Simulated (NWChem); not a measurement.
```
                      SMILES    formula  geometry optimised at
-  -------------------------  ---------  ---------------------
A                   FC[SiH3]     CH5FSi    PBE-D3(BJ)/def2-SVP
B  [NH]=[Ta]([OH])([OH])[Cl]  TaNH3O2Cl    PBE-D3(BJ)/def2-SVP
C          [Al]([I])([I])[I]       AlI3          PBE0/def2-SVP
D   [F][Zr]([F])([NH2])[NH2]   ZrN2H4F2          PBE0/def2-SVP
```

Q: Rank by dipole moment, lowest first, as NWChem gives it at MN15-L/def2-SVP; def2 core potentials past Kr. Flexible species stand in one conformer each, which need not be the lowest.

A: C (0.00 D), A (1.60 D), D (2.79 D), B (3.35 D)
